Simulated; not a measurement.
Species: the beryllium ion Be2+. Configuration: 1s1 2p1 (not the ground configuration).

Method: non-relativistic Kohn-Sham, SCAN, spin-polarised, spherical densities, point nucleus; open shells are filled with parallel spins first; meta-GGA in the generalised Kohn-Sham scheme; computed with a radial shooting solver on a logarithmic mesh with Libxc functionals.

Energy parts (hartree):
| part | energy |
|---|---|
| total | -9.14796 |
| kinetic | 9.13526 |
| electron-nucleus | -19.04548 |
| Hartree | 2.29760 |
| exchange-correlation | -1.53534 |

Orbitals (lengths in bohr, moments of r in powers of bohr; r(90%) holds 90 % of the orbital's charge):
orbital  occ.  eigenvalue (hartree)   <r^2>  r(90%)
1s up       1              -6.44105  0.1947   0.679
2p up       1              -0.95243   3.100    2.58

The highest occupied level is 2p up at -25.917 eV. The spin density at the nucleus is 20.20 e/bohr^3 (1s 20.20), a Fermi contact field of 1.06e+03 T. Virial ratio -V/T = 2.00139. The electron density at the nucleus is 20.2 e/bohr^3.

The calculation behind this took 0.04 s on one thread (processor not recorded).
